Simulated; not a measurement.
AlCl2(CCH) (C2HAlCl2). The state is a singlet with charge 0. Geometry PBE0-D4/def2-SVP, basis def2-TZVP.

```csv
run,HOMO (eV),LUMO (eV)
A,-11.48,0.38
B,-7.67,-2.27
C,-11.33,1.34
D,-8.24,-2.09
E,-10.00,-0.72
F,-10.90,0.10
```

LC-ωPBE has ω = 0.4 bohr⁻¹. HSE06 is defined as in plane-wave codes, on full-range PBE exchange.

Q: The runs used CAM-B3LYP, HF, HSE06, LC-ωPBE, r2SCAN, ωB97M-V. Estimate which is which.

A: A LC-ωPBE (range-separated); B r2SCAN (0 % exact exchange); C HF (100 % exact exchange); D HSE06 (range-separated); E CAM-B3LYP (range-separated); F ωB97M-V (range-separated). Exact exchange lowers occupied and raises empty levels; among semilocal functionals meta-GGAs tend to open the gap a little, and such runs are hard to tell apart. The gap grows from 5.39 eV (r2SCAN) to 12.67 eV (HF).

Cost: 6 timed runs behind this (inputs of 6 atoms) took 1.1 to 5.5 s of wall time each (median 2.1 s), on 4 threads of Arm Neoverse V2. The hosts were shared, so the times are rough. The program was a development build.
